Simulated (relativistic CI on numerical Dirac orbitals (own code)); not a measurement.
# Ds²⁺: what numerical and physical settings do to a radial Dirac CI calculation

Reference input:

```
atom Ds  Z=110  charge=2  electrons=108
nucleus A=282  rms_radius_fm=6.0522
hamiltonian dirac-coulomb  breit=on  qed=on  c_scale=1
orbitals kli  potential=per-configuration
slater_scale 1
correlation none
mixing on
grid step=0.0125 r_max=107.9
scf mixing=0.4 start=green max_iterations=150 tolerance=2e-08 node_fill=0.05
configurations
  [Rn] 5f14 6d6 7s2
  [Rn] 5f14 6d7 7s
  [Rn] 5f14 6d8
end
```

Computed lowest total energy -44908.07709 Ha, first excitation 680.7 cm⁻¹, 41 SCF steps. Runs with settings changed; * marks those that are bad on purpose:

| Changed | Outcome | Lowest level | ΔE (Ha) | First excitation (cm⁻¹) | SCF steps | Message |
| --- | --- | --- | --- | --- | --- | --- |
| start potential thomas-fermi, Breit term off | converged | 6d⁷7s ³P2 | -74.1 | 873.6 | 37 |  |
| SCF mixing 0.1 | converged | 6d⁷7s ³P2 | 4.6e-09 | 680.7 | 52 |  |
| grid step 0.04, nuclear radius 7.8679 fm | converged | 6d⁷7s ³P2 | 45.7 | 452.8 | 38 |  |
| grid step 0.02 | converged | 6d⁷7s ³P2 | 0.000335 | 680.7 | 39 |  |
| configuration list: no such shell * | refused |  |  |  | 0 | configuration [Rn] 5f14 2d8: l must be smaller than n |
| SCF mixing 1.3 * | converged | 6d⁷7s ³P2 | 1.36e-09 | 680.7 | 64 |  |

With so few configurations and no correlation the model can put configurations in the wrong order.
